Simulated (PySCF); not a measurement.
Compound: C2H8F2GeSi.
Z-matrix (Å and degrees, PBE0-D3(BJ)/def2-SVP geometry), rows numbered from 1:
```
F 
C   1  1.3582
F   2  1.3642  1  108.06
Si  2  1.9225  1  110.42  3   118.67
C   4  1.8733  2  109.08  1  -171.00
Ge  5  1.9610  4  115.82  2   -59.83
H   2  1.1069  1  107.63  3  -115.47
H   4  1.4925  2  106.73  1   -49.88
H   4  1.4942  2  107.77  1    67.67
H   5  1.1026  4  108.48  2    61.84
H   5  1.1027  4  109.11  2   178.25
H   6  1.5408  5  109.88  4   -56.45
H   6  1.5393  5  110.02  4  -176.81
H   6  1.5405  5  109.83  4    63.07
```

Method: PySCF 2.14.0, density-fitted response routines, TDDFT CAM-B3LYP/def2-SVPD, vertical, gas phase, core orbitals frozen in the response. Relativistic effects, spin–orbit coupling among them, are left out although an element past zinc is present.

Kohn–Sham orbitals with the atoms that hold most of them (Löwdin shares over 4%, at most four atoms; ? is withheld):

```json
{"orbital": "LUMO+2", "ε (eV)": "1.43", "atoms": "Ge6 30%, Si4 20%, H12 9%, H14 7%"}
{"orbital": "LUMO+1", "ε (eV)": "0.97", "atoms": "Ge6 20%, Si4 13%, C5 12%, H14 8%"}
{"orbital": "LUMO", "ε (eV)": "?", "atoms": "?"}
{"orbital": "HOMO", "ε (eV)": "-10.00", "atoms": "?"}
{"orbital": "HOMO-1", "ε (eV)": "-10.27", "atoms": "C5 33%, Ge6 21%, Si4 16%, H13 11%"}
{"orbital": "HOMO-2", "ε (eV)": "-10.80", "atoms": "Ge6 23%, C5 18%, H12 13%, Si4 11%"}
{"orbital": "HOMO-3", "ε (eV)": "-11.01", "atoms": "Ge6 39%, H14 28%, H12 18%, C5 6%"}
```

Give the leading atoms of the LUMO.

Ge6 (bonded to C and 3 H) 40%; Si4 (bonded to 2 C and 2 H) 10%; H13 (bonded to Ge) 9%; C5 (bonded to Ge, Si and 2 H) 8%.

Give the leading atoms of the HOMO.

C2 (bonded to 2 F, Si and H) 26%; F1 (bonded to C) 17%; Si4 (bonded to 2 C and 2 H) 16%; F3 (bonded to C) 16%. By element: fluorine 32%, carbon 26% or more, silicon 16%.

What is the LUMO energy, and the HOMO–LUMO gap?

ε(LUMO) = 0.74 eV; the gap is 10.74 eV (0.3945 hartree).

The HOMO–LUMO gap is 10.74 eV. Where does the response calculation put the lowest singlet, and from which orbitals?

S1 is at 7.82 eV (f = 0.0046), 2.92 eV below the gap, made of HOMO→LUMO (43%), HOMO→LUMO+1 (34%). Without the coupling terms of the response equations the lowest excitation would equal the gap.

Next come S2 at 7.95 eV (f 0.011), HOMO→LUMO+3 (30%), HOMO→LUMO (21%), HOMO→LUMO+1 (18%); S3 at 8.03 eV (f 0.017), HOMO-1→LUMO (64%), HOMO-1→LUMO+1 (14%); S4 at 8.23 eV (f 0.0072), HOMO→LUMO+2 (48%), HOMO→LUMO+3 (27%); S5 at 8.37 eV (f 0.232), HOMO-1→LUMO+1 (54%), HOMO-1→LUMO (16%), HOMO-1→LUMO+2 (10%).

Löwdin shares depend on the basis, the more so with diffuse functions.

Time: 8.7 min wall; peak memory 1.2 GiB. Hardware: one thread, Arm Neoverse N1 (aarch64), shared host.

One conformer stands for the species.

Without π bonds the low states are Rydberg-like; a valence basis with one diffuse set may place them up to an eV too high.
